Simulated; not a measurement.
Gas-phase electronic energies from the program, PBE0-D4/def2-TZVP geometries. CCSD(T)/CBS is the MP2 limit (def2-TZVPP, def2-QZVPP) plus CCSD(T) − MP2 in def2-TZVPP, frozen cores. Functionals use def2-TZVPP. Each species was taken in one conformer, which may not be the lowest.

Consider the redistribution: `FC(F)(F)COB(Cl)Cl` + `O=C=NBCl` → `O=C=NB(Cl)Cl` + `FC(F)(F)COBCl`.

`FC(F)(F)COB(Cl)Cl`:

```xyz
11

F    -1.412   -2.172   -0.011
C    -0.486   -1.326    0.452
F    -1.024   -0.632    1.458
F     0.519   -2.045    0.948
C    -0.035   -0.415   -0.672
O     0.937    0.478   -0.199
B     0.733    1.778    0.065
Cl    2.071    2.691    0.709
Cl   -0.801    2.579   -0.235
H    -0.914    0.098   -1.066
H     0.412   -1.035   -1.451
```

`O=C=NBCl`:

```xyz
6

O    -0.298    1.149    2.345
C    -0.001    0.711    1.315
N     0.393    0.296    0.259
B     0.191   -0.426   -0.929
Cl   -1.342   -1.207   -1.254
H     1.057   -0.523   -1.736
```

`O=C=NB(Cl)Cl`:

```xyz
6

O     0.006   -1.929   -1.855
C    -0.057   -0.992   -1.178
N    -0.154    0.027   -0.549
B     0.004    0.684    0.682
Cl    0.600   -0.165    2.091
Cl   -0.399    2.375    0.809
```

`FC(F)(F)COBCl`:

```xyz
11

F    -0.605   -2.268   -1.077
C    -0.033   -1.464   -0.173
F     1.146   -1.985    0.156
F    -0.799   -1.463    0.921
C     0.100   -0.071   -0.755
O     0.706    0.783    0.177
B    -0.004    1.723    0.825
Cl    0.822    2.703    2.008
H    -0.900    0.270   -1.040
H     0.731   -0.136   -1.644
H    -1.162    1.909    0.601
```

**Question.** Is it downhill or uphill in electronic energy at CCSD(T)/CBS, and by how much? (An estimate is asked.)

**Answer.** The calculation gave: Nearly level: ΔE = +0.1 kcal/mol.

**Question.** What do these levels give: BLYP-D4, B97M-V, B2PLYP, MP2/def2-SVP, CCSD/def2-TZVPP, CCSD(T)/def2-TZVPP? (An estimate is asked.)

**Answer.** The calculation gave: BLYP-D4 0.1, B97M-V 0.0, B2PLYP -0.4, MP2/def2-SVP -0.2, CCSD/def2-TZVPP -0.2, CCSD(T)/def2-TZVPP -0.1 kcal/mol.

Largest T1 diagnostic among the species: 0.016.

Leaving LDA and LC-ωPBE aside and taking each functional with its dispersion term where it has one, the values, not all of them listed here, spread over 0.6 kcal/mol, from B2PLYP to BHLYP-D4.

Wall-clock times of runs on species here (6 to 11 atoms): BLYP-D4/def2-TZVPP single point (4 runs), 1.1 to 11 s each on 2 to 4 threads, plus one NVIDIA H100 GPU for 2 of the runs; CCSD(T)/def2-SVP single point (4 runs), 1.6 to 12 s each on 2 to 4 threads, plus one NVIDIA H100 GPU for 2 of the runs; MP2/def2-QZVPP single point (4 runs), 8 to 15 s each on 2 to 4 threads, plus one NVIDIA H100 GPU for 2 of the runs; PBE0-D4/def2-TZVP vibrational analysis (3 runs), 47 s to 2.2 min each on 2 to 4 threads, plus one NVIDIA H100 GPU for one of the runs. They ran on AMD EPYC 7R13 or Arm Neoverse V2 (where recorded). Some hosts and some GPUs were shared with other jobs. The program was a development build.
